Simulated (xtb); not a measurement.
xtb input (GFN1-xTB):

```bash
xtb mol.xyz --gfn 1 --sp --chrg 0 --uhf 1
```
mol.xyz:
```
9

O      1.90062607    -0.60543734    -0.23553060
C      0.78729248    -0.17338160    -0.11632221
C      0.18752508     1.12519075    -0.31039240
C     -1.15961998     1.02564743    -0.01533296
C     -1.39630365    -0.29139075     0.35143827
O     -0.28237574    -1.03428062     0.30743758
H      0.74693738     1.98673671    -0.63168691
H     -1.90355130     1.80384032    -0.05430084
H     -2.30275224    -0.78922838     0.65438760
```

Output:

```
           -------------------------------------------------
          |                Calculation Setup                |
           -------------------------------------------------

           -------------------------------------------------
          |                 G F N 1 - x T B                 |
           -------------------------------------------------

        Reference                      10.1021/acs.jctc.7b00118
      * Hamiltonian:
        H0-scaling (s, p, d)           1.850000    2.250000    2.000000
        zeta-weighting                 0.000000
      * Dispersion:
        s8                             2.400000
        a1                             0.630000
        a2                             5.000000
        s9                             0.000000
      * Repulsion:
        kExp                           1.500000
        rExp                           1.000000
      * Coulomb:
        alpha                          2.000000
        third order                    atomic
        anisotropic                    false
      * Halogen bond correction:
        rad-scale                      1.300000
        damping                        0.440000

          ...................................................
          :                      SETUP                      :
          :.................................................:
          :  # basis functions                  30          :
          :  # atomic orbitals                  30          :
          :  # shells                           18          :
          :  # electrons                        31          :
          :  # halogen bonds                     0          :
          :  max. iterations                   250          :
          :  Hamiltonian                  GFN1-xTB          :
          :  restarted?                      false          :
          :  GBSA solvation                  false          :
          :  PC potential                    false          :
          :  electronic temp.          300.0000000     K    :
          :  accuracy                    1.0000000          :
          :  -> integral cutoff          0.2500000E+02      :
          :  -> integral neglect         0.1000000E-07      :
          :  -> SCF convergence          0.1000000E-05 Eh   :
          :  -> wf. convergence          0.2000000E-04 e    :
          :  Broyden damping             0.4000000          :
          :  net charge                          0          :
          :  unpaired electrons                  1          :
          ...................................................

 iter      E             dE          RMSdq      gap      omega  full diag
   1    -19.4977049 -0.194977E+02  0.934E+00    4.07       0.0  T
   2    -19.6086130 -0.110908E+00  0.549E+00    3.78       1.0  T
   3    -19.6077109  0.902112E-03  0.234E+00    4.00       1.0  T
   4    -19.6166278 -0.891697E-02  0.192E-01    3.87       1.0  T
   5    -19.6169770 -0.349184E-03  0.578E-02    3.90       1.0  T
   6    -19.6170085 -0.314514E-04  0.162E-02    3.89       2.1  T
   7    -19.6170102 -0.168800E-05  0.835E-04    3.89      39.9  T
   8    -19.6170102 -0.249331E-08  0.607E-04    3.89      54.9  T
   9    -19.6170102 -0.661366E-09  0.171E-04    3.89     195.1  T
  10    -19.6170102 -0.617995E-10  0.335E-05    3.89     994.5  T

   *** convergence criteria satisfied after 10 iterations ***

         #    Occupation            Energy/Eh            Energy/eV
      -------------------------------------------------------------
         1        2.0000           -0.8504654             -23.1423
       ...           ...                  ...                  ...
        10        2.0000           -0.5668322             -15.4243
        11        2.0000           -0.5659850             -15.4012
        12        2.0000           -0.5561274             -15.1330
        13        2.0000           -0.5401912             -14.6994
        14        2.0000           -0.4963980             -13.5077
        15        2.0000           -0.4795738             -13.0499
        16        1.0000           -0.4061768             -11.0526 (HOMO)
        17                         -0.2632493              -7.1634 (LUMO)
        18                         -0.2139551              -5.8220
        19                         -0.1388822              -3.7792
        20                         -0.1268234              -3.4510
        21                         -0.1141164              -3.1053
       ...                                ...                  ...
        30                          0.7936723              21.5969
      -------------------------------------------------------------
                  HL-Gap            0.1429275 Eh            3.8893 eV
             Fermi-level           -0.3887942 Eh          -10.5796 eV

 SCC (total)                   0 d,  0 h,  0 min,  0.019 sec
 SCC setup                      ...        0 min,  0.000 sec (  0.324%)
 Dispersion                     ...        0 min,  0.000 sec (  0.137%)
 classical contributions        ...        0 min,  0.000 sec (  0.051%)
 integral evaluation            ...        0 min,  0.002 sec (  8.063%)
 iterations                     ...        0 min,  0.010 sec ( 52.750%)
 molecular gradient             ...        0 min,  0.003 sec ( 16.870%)
 printout                       ...        0 min,  0.004 sec ( 21.726%)

         :::::::::::::::::::::::::::::::::::::::::::::::::::::
         ::                     SUMMARY                     ::
         :::::::::::::::::::::::::::::::::::::::::::::::::::::
         :: total energy             -19.413613593727 Eh    ::
         :: gradient norm              0.024150574153 Eh/a0 ::
         :: HOMO-LUMO gap              3.889254511560 eV    ::
         ::.................................................::
         :: SCC energy               -19.617010175823 Eh    ::
         :: -> electrostatic           0.080103310556 Eh    ::
         :: repulsion energy           0.206256831080 Eh    ::
         :: dispersion energy         -0.002860248984 Eh    ::
         :: halogen bond corr.         0.000000000000 Eh    ::
         :: add. restraining           0.000000000000 Eh    ::
         :: total charge              -0.000000000000 e     ::
         :::::::::::::::::::::::::::::::::::::::::::::::::::::

           -------------------------------------------------
          |                Property Printout                |
           -------------------------------------------------

    * Orbital Energies and Occupations

         #    Occupation            Energy/Eh            Energy/eV
      -------------------------------------------------------------
         1        2.0000           -0.8504654             -23.1423
       ...           ...                  ...                  ...
         4        2.0000           -0.7185219             -19.5520
         5        2.0000           -0.6666609             -18.1408
         6        2.0000           -0.6478686             -17.6294
         7        2.0000           -0.6430947             -17.4995
         8        2.0000           -0.6253119             -17.0156
         9        2.0000           -0.5862767             -15.9534
        10        2.0000           -0.5668322             -15.4243
        11        2.0000           -0.5659850             -15.4012
        12        2.0000           -0.5561274             -15.1330
        13        2.0000           -0.5401912             -14.6994
        14        2.0000           -0.4963980             -13.5077
        15        2.0000           -0.4795738             -13.0499
        16        1.0000           -0.4061768             -11.0526 (HOMO)
        17                         -0.2632493              -7.1634 (LUMO)
Note: The following floating-point exceptions are signalling: IEEE_DENORMAL
normal termination of xtb
        18                         -0.2139551              -5.8220
        19                         -0.1388822              -3.7792
        20                         -0.1268234              -3.4510
        21                         -0.1141164              -3.1053
        22                          0.0311392               0.8473
        23                          0.1337275               3.6389
        24                          0.1681055               4.5744
        25                          0.1846542               5.0247
        26                          0.2809244               7.6443
        27                          0.3311996               9.0124
       ...                                ...                  ...
        30                          0.7936723              21.5969
      -------------------------------------------------------------
                  HL-Gap            0.1429275 Eh            3.8893 eV
             Fermi-level           -0.3887942 Eh          -10.5796 eV

  Mulliken/CM5 charges         n(s)   n(p)   n(d)
     1O    -0.47633 -0.51740   1.720  4.757  0.000
     2C     0.54566  0.60060   0.982  2.472  0.000
     3C    -0.07286 -0.12121   1.078  2.995  0.000
     4C    -0.06388 -0.11597   1.059  3.005  0.000
     5C     0.24830  0.22240   1.032  2.719  0.000
     6O    -0.36943 -0.43384   1.702  4.668  0.000
     7H     0.06944  0.12686   0.931  0.000  0.000
     8H     0.05588  0.11200   0.944  0.000  0.000
     9H     0.06321  0.12656   0.937  0.000  0.000

Wiberg/Mayer (AO) data.
largest (>0.10) Wiberg bond orders for each atom

 ---------------------------------------------------------------------------
     #   Z sym  total        # sym  WBO       # sym  WBO       # sym  WBO
 ---------------------------------------------------------------------------
     1   8 O    1.994 --     2 C    1.712     3 C    0.104
     2   6 C    3.847 --     1 O    1.712     3 C    1.149     6 O    0.901
     3   6 C    3.892 --     4 C    1.496     2 C    1.149     7 H    0.973
                             5 C    0.110     1 O    0.104
     4   6 C    3.988 --     3 C    1.496     5 C    1.417     8 H    0.974
     5   6 C    3.781 --     4 C    1.417     6 O    1.158     9 H    0.967
                             3 C    0.110
     6   8 O    2.283 --     5 C    1.158     2 C    0.901
     7   1 H    0.995 --     3 C    0.973
     8   1 H    0.997 --     4 C    0.974
     9   1 H    1.003 --     5 C    0.967
 ---------------------------------------------------------------------------

Topologies differ in total number of bonds
Writing topology from bond orders to xtbtopo.mol

 dipole moment from electron density (au)
     X       Y       Z
  -1.9222   1.1005   0.1199  total (Debye):    5.638

           -------------------------------------------------
          | TOTAL ENERGY              -19.413613593727 Eh   |
          | GRADIENT NORM               0.024150574153 Eh/α |
          | HOMO-LUMO GAP               3.889254511560 eV   |
           -------------------------------------------------

------------------------------------------------------------------------
------------------------------------------------------------------------
 total:
 SCF:
```
